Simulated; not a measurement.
C10H24Cl2N6Ti⁺, that is cis-TiCl2(guanMe)2 with one electron fewer. Total charge 1; doublet. Geometry r2SCAN-D4/def2-SVP, that of the neutral singlet; atoms count from 1.

```xyz
43

Ti    0.945   -0.524    1.241
Cl    1.556   -2.639    1.810
Cl    2.029    0.576    2.909
N    -0.689   -1.174    0.095
C    -0.992   -1.316   -1.299
C    -1.550   -0.850    1.051
N    -2.896   -1.124    1.023
C    -3.412   -2.310    0.372
C    -3.854   -0.296    1.725
N    -0.915   -0.233    2.066
C    -1.336   -0.281    3.448
H    -2.014   -0.973   -1.543
H    -0.885   -2.359   -1.648
H    -0.285   -0.711   -1.894
H    -2.580   -2.950    0.055
H    -4.032   -2.884    1.084
H    -4.038   -2.070   -0.507
H    -3.394    0.665    1.985
H    -4.236   -0.771    2.648
H    -4.715   -0.095    1.064
H    -0.442   -0.250    4.087
H    -1.969    0.579    3.734
H    -1.893   -1.208    3.679
N     2.178   -0.465   -0.395
C     3.510   -0.987   -0.594
C     1.764    0.759   -0.772
N     2.284    1.464   -1.830
C     2.847    0.797   -2.984
C     2.354    2.911   -1.814
N     0.796    1.187    0.028
C    -0.242    2.110   -0.333
H     4.259   -0.179   -0.682
H     3.589   -1.628   -1.491
H     3.778   -1.611    0.271
H     2.557   -0.261   -2.980
H     2.447    1.257   -3.905
H     3.950    0.865   -3.022
H     2.090    3.283   -0.817
H     1.685    3.376   -2.561
H     3.387    3.234   -2.035
H    -1.218    1.709   -0.008
H    -0.125    3.092    0.163
H    -0.293    2.281   -1.424
```

Single mean-field runs in def2-TZVP are fitted with def2-universal-jkfit.

**Question.** Estimate the Mulliken populations of the heavy atoms from the PBE0/def2-TZVP orbitals of the program.

**Answer.** 
| atom | charge (e) | spin (α − β) | d electrons |
| --- | --- | --- | --- |
| Ti1 | 0.51 | -0.13 | 2.26 |
| Cl2 | -0.28 | 0.01 | – |
| Cl3 | -0.28 | 0.00 | – |
| N4 | -0.18 | 0.34 | – |
| C5 | -0.35 | -0.02 | – |
| C6 | 0.32 | -0.06 | – |
| N7 | -0.06 | 0.00 | – |
| C8 | -0.34 | 0.00 | – |
| C9 | -0.34 | 0.00 | – |
| N10 | -0.22 | 0.23 | – |
| C11 | -0.32 | -0.01 | – |
| N24 | -0.21 | 0.23 | – |
| C25 | -0.33 | -0.01 | – |
| C26 | 0.32 | -0.07 | – |
| N27 | -0.05 | 0.00 | – |
| C28 | -0.34 | 0.00 | – |
| C29 | -0.33 | 0.00 | – |
| N30 | -0.18 | 0.34 | – |
| C31 | -0.35 | -0.02 | – |
Mulliken values and Mayer orders depend strongly on the basis.

**Question.** Where does the spin sit?

**Answer.** Summed by element: Ti -0.13, Cl 0.01, N 1.15, C -0.18, H 0.15, of 1 unpaired in all. Largest on single atoms: N30 0.34, N4 0.34, N24 0.23.

**Question.** And the Mayer bond orders between bonded heavy atoms (over 0.3)?

**Answer.** Ti1–Cl2 1.22 (2.27 Å); Ti1–Cl3 1.22 (2.27 Å); Ti1–N4 0.65 (2.10 Å); Ti1–N10 0.71 (2.06 Å); Ti1–N24 0.71 (2.05 Å); Ti1–N30 0.65 (2.10 Å); N4–C5 0.94 (1.43 Å); N4–C6 1.19 (1.33 Å); C6–N7 1.31 (1.37 Å); C6–N10 1.24 (1.35 Å); N7–C8 0.92 (1.45 Å); N7–C9 0.92 (1.45 Å); N10–C11 0.95 (1.45 Å); N24–C25 0.95 (1.45 Å); N24–C26 1.24 (1.35 Å); C26–N27 1.31 (1.37 Å); C26–N30 1.19 (1.33 Å); N27–C28 0.92 (1.45 Å); N27–C29 0.92 (1.45 Å); N30–C31 0.95 (1.43 Å).
